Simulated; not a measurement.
`O/C=[C](\S)[InH2]`, charge 0, multiplicity 1.

Q: Give a relaxed structure at PBE0-D4/def2-TZVP. (An estimate is asked.)

A: Computed: 
Cartesian coordinates in Å:
```
O 1.372 -1.353 -1.383
C 0.248 -0.862 -0.869
C 0.146 0.007 0.159
S 1.684 0.442 0.949
In -1.769 0.621 0.842
H 2.103 -0.957 -0.870
H -0.631 -1.245 -1.381
H 1.855 1.662 0.408
H -3.118 -0.019 -0.024
H -1.889 1.705 2.168
```
This is one stationary point; other conformers may exist.

Wall-clock time of a run on this molecule: PBE0-D4/def2-TZVP vibrational analysis, 3.5 min. It ran on 4 threads of Intel Xeon Platinum 8259CL. Shared host; development build.
